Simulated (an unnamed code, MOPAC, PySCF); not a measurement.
Donor–acceptor adduct: BFH2 (SMILES BF) (first 4 atoms) with H2O (SMILES O); geometry from B3LYP-D3(BJ)/def2-TZVP, rigid monomers moved along the line of their centres of mass till B1···O5 is 1.61 Å.
(charge 0, multiplicity 1):
| atom | x (Å) | y (Å) | z (Å) |
|---|---|---|---|
| B | -0.3208 | 0.5431 | 1.3224 |
| F | -0.5859 | -0.6921 | 0.7760 |
| H | 0.7139 | 1.0478 | 0.9814 |
| H | -1.2811 | 1.2327 | 1.5314 |
| O | 0.0520 | 0.0933 | 2.8262 |
| H | 0.7968 | -0.5241 | 2.8001 |
| H | -0.6959 | -0.3846 | 3.2119 |

Interaction energies are E(AB) − E(A) − E(B) at the monomers' geometry in the complex; basis-set methods are counterpoise corrected. Rows marked so take none.

Cores are frozen in the correlated methods. CBS: X⁻³ extrapolation of the correlation energy, Hartree–Fock from the larger set. Rows in 3-21G, 6-311+G**, 6-31G*, STO-3G carry no dispersion term and start afresh at each structure (6-31G* with six Cartesian d functions). The state that PM3, PM7 reach isn't checked; PM7 holds dispersion and hydrogen-bond terms.

Run with the unnamed code; MOPAC for PM3, PM7 (differences of heats of formation); PySCF for 3-21G rows, 6-311+G** rows, 6-31G* rows, STO-3G rows, the dispersion terms. Each number belongs to the level named beside it.

Other levels give for the interaction energy: PBE/def2-TZVPPD -633.3; B3LYP/def2-TZVPPD -548.2; B3LYP-D3(BJ)/def2-TZVPPD -614.1; wB97M-V/def2-TZVPPD -697.1; CCSD(T)/CBS(aug-cc-pVDZ, aug-cc-pVTZ) -668.6 meV.

Task: What do these common cheap choices give for the same quantity: PM3, PM7, HF/STO-3G (no counterpoise), HF/3-21G (no counterpoise), HF/6-31G* (no counterpoise), B3LYP/6-31G*, B3LYP/6-311+G** (no counterpoise), M06-2X/6-31G* (no counterpoise)?

Result: PM3 -1857.2; PM7 -908.1; HF/STO-3G (no counterpoise) -1656.6; HF/3-21G (no counterpoise) -1265.5; HF/6-31G* (no counterpoise) -598.2; B3LYP/6-31G* -556.8; B3LYP/6-311+G** (no counterpoise) -580.6; M06-2X/6-31G* (no counterpoise) -963.4 meV. They span -1857.2 to -556.8 meV.
